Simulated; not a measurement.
A set of 12 reactions (group exchange), with CCSD(T)/CBS values in kJ/mol:

```csv
reaction,ΔE
`[OH][Sc]([OH])[OH]` + `N/C(O)=C\F` → `[NH2][Sc]([OH])[OH]` + `OC(O)=CF`,81.6
`C#CCC[SiH3]` + `N[SiH2][SeH]` → `N[SiH]([SiH3])[SeH]` + `C#CCC`,-6.4
`CCC(C)(C)C(C)C` + `CC(C)C` → `CC(C)C(C)(C)C` + `CCC(C)C`,-1.6
`BSBS` + `CC(C)Br` → `CC(Br)BS` + `BSC`,65.2
`OC(F)(F)[SiH2]Cl` + `O[SiH](O)CF` → `O[SiH](O)C[SiH2]Cl` + `OC(F)(F)F`,-141.8
`[SiH3]B(Cl)[SeH]` + `CCC(C)(C)C` → `CB(Cl)[SeH]` + `CC(C)(C)C[SiH3]`,-52.0
`C=[C](O)[GaH2]` + `C=[CH][GeH3]` → `[GaH2][GeH3]` + `C=CC(=C)O`,-52.2
`[SiH3]B(Cl)[SeH]` + `B1C[SiH2]1` → `[SeH][SiH]1BC1` + `[SiH3]BCl`,14.2
`C[Si](O)(Br)O[SiH3]` + GeH₄ → `[SiH3][GeH3]` + `C[Si](O)(O)Br`,88.0
`C[CH2][AlH][TeH]` + `O[SiH](O)S` → `O[Si](O)(S)[TeH]` + `C[CH2][AlH2]`,73.7
`S[CH2][SbH2]` + `CCS` → `C[CH](S)[SbH2]` + CH₃SH,-1.2
`[F][GaH][GaH2]` + `CC(O)Cl` → `C[CH](O)[GaH2]` + `[F][GaH][Cl]`,-85.4
```

Calculated with an electronic-structure code (gas phase, PBE0-D4/def2-TZVP geometries, no zero-point term in ΔE). CCSD(T)/CBS adds triple-zeta CCSD(T) − MP2 to the extrapolated MP2 energy (def2 sets, frozen cores). This one scheme is used for every species. Functionals use def2-TZVPP. B3LYP here is the variant with VWN-RPA as its local correlation; programs differ in this. Elements past krypton have def2 core potentials. For Br, Ga, Ge, Sb, Sc, Se, Te outer-core shells are correlated without core-valence functions, which leaves a few kJ/mol of doubt a bond. Scalar relativity is left out up to krypton. One conformer a species, not always the lowest. Close contacts that the SMILES don't draw, and that count in the energies: Ga···O 2.32 Å in `C[CH](O)[GaH2]`.

Task: Give the mean, mean absolute and largest difference (level minus CCSD(T)/CBS, kJ/mol) for: PBE-D4, ωB97M-V, B2PLYP, PBE, r2SCAN, PBE0, B3LYP, MP2/def2-TZVPP, SCS-MP2/def2-TZVPP, MP2/def2-QZVPP, SCS-MP2/def2-QZVPP, HF/CBS(def2), MP2/CBS(def2), CCSD/CBS(def2). (An estimate is asked.)

Result: Computed: 
| level | mean | mean absolute | largest |
| --- | --- | --- | --- |
| PBE-D4 | -3.5 | 8.5 | -22.7 |
| ωB97M-V | -1.4 | 3.5 | -7.4 |
| B2PLYP | 0.4 | 2.9 | 7.3 |
| PBE | -2.7 | 9.5 | -26.3 |
| r2SCAN | -3.0 | 4.1 | -15.9 |
| PBE0 | -3.0 | 6.6 | -18.5 |
| B3LYP | 0.7 | 6.4 | 19.3 |
| MP2/def2-TZVPP | -0.9 | 4.5 | -14.7 |
| SCS-MP2/def2-TZVPP | 1.1 | 3.2 | 10.2 |
| MP2/def2-QZVPP | -0.4 | 4.2 | -10.8 |
| SCS-MP2/def2-QZVPP | 1.5 | 3.1 | 11.1 |
| HF/CBS(def2) | 3.0 | 8.7 | 25.6 |
| MP2/CBS(def2) | -0.3 | 4.0 | -8.3 |
| CCSD/CBS(def2) | 0.5 | 1.3 | 2.4 |

The largest T1 diagnostic in the set is 0.016, for `[OH][Sc]([OH])[OH]` (customary mark 0.02).

CCSD(T)/CBS is a level of theory with its own doubt, and the functionals carry their triple-zeta basis error, so these figures describe this set and don't rank the functionals.

Wall-clock times of runs on species here (4 to 26 atoms): PBE-D4/def2-TZVPP single point (47 runs), 0.4 to 20 s each on 2 to 6 threads, plus one NVIDIA H100 GPU for 7 of the runs; wB97M-V/def2-TZVPP single point (47 runs), 1.1 to 26 s each on 2 to 6 threads, plus one NVIDIA H100 GPU for 7 of the runs; MP2/def2-QZVPP single point (44 runs), 3.6 to 36 s each on 2 to 6 threads, plus one NVIDIA H100 GPU for 10 of the runs; PBE0-D4/def2-TZVP vibrational analysis (32 runs), 7.5 s to 3.9 min each on 2 to 4 threads, plus one NVIDIA H100 GPU for 2 of the runs. They ran on various AMD EPYC, Arm Neoverse and Intel Xeon processors (where recorded). Some hosts and some GPUs were shared, so the times are rough. The program was a development build.
